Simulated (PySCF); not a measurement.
Al(H)2(F)(NH3) (AlFH₅N), SMILES N.[AlH2][F] (of its parts, which are bonded in the computed structure), neutral, multiplicity 1.

Geometry optimised at B3LYP-D3(BJ)/def2-TZVP.

Computed with IEF-PCM-ωB97X/def2-SVP run with PySCF 2.14.0.

The values are the electrostatic part of the solvation free energy, E(continuum) − E(gas) at the gas-phase geometry, in a cavity of scaled van der Waals radii (PySCF's table); cavitation and dispersion terms are not included. A continuum can't describe solvent molecules that bind to the metal. In vacuum the orbital gap is 12.29 eV. The dipole moment in vacuum is 5.92 D.

```csv
solvent,ε,ΔG(elec) (kcal/mol),dipole (D),gap (eV)
water,78.36,-16.0,6.83,13.38
2-propanol,19.26,-15.1,6.78,13.36
methanol,32.61,-15.6,6.81,13.37
```
